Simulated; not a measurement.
Reactions of `BCBF`.

Isolated molecules relaxed with PBE0-D4/def2-TZVP; ΔE leaves out vibrations. CBS: MP2 limit from def2 TZ/QZ plus the TZ coupled-cluster correction, frozen cores. This one scheme is used for every species. def2 core potentials past Kr. For Ga, I outer-core shells are correlated without core-valence functions, which leaves a few kJ/mol of doubt a bond. Scalar relativity is left out up to krypton. Each species was taken in one conformer, which may not be the lowest.

| reaction | CCSD/CBS(def2) (kcal/mol) |
| --- | --- |
| `BCBF` + `C=CN[SiH3]` → `BN([SiH3])C=C` + `CBF` | -28.8 |
| `BCBF` + `FCS` → `FBSCF` + `BC` | -12.5 |
| `BCBF` + `[OH][Ga]([OH])[F]` → `[BH2][Ga]([OH])[F]` + `OCBF` | 40.4 |
| `BCBF` + `OC(F)F` → `BCOC(F)F` + `BF` | 30.3 |
| `BCBF` + `B[SiH2]O` → `BO[SiH2]B` + `CBF` | -30.6 |
| `BCBF` + `O[SiH2]S` → `BO[SiH2]S` + `CBF` | -28.7 |
| `BCBF` + HI → `BI` + `CBF` | -14.3 |

Question: Give the CCSD(T)/CBS values in the same order. (An estimate is asked.)

Answer: The calculation gave: -29.5, -13.0, 40.9, 30.5, -30.4, -28.5, -14.7 kcal/mol.

Largest T1 diagnostic: 0.014, for `[OH][Ga]([OH])[F]`.

Wall-clock times of runs on species here: PBE0-D4/def2-TZVP vibrational analysis (18 runs), 2.1 s to 2.5 min each. They ran on 2 to 4 threads of various AMD EPYC, Arm Neoverse and Intel Xeon processors (where recorded), plus one NVIDIA H100 GPU for 2 of the runs. Some shared hosts and GPUs; development build.
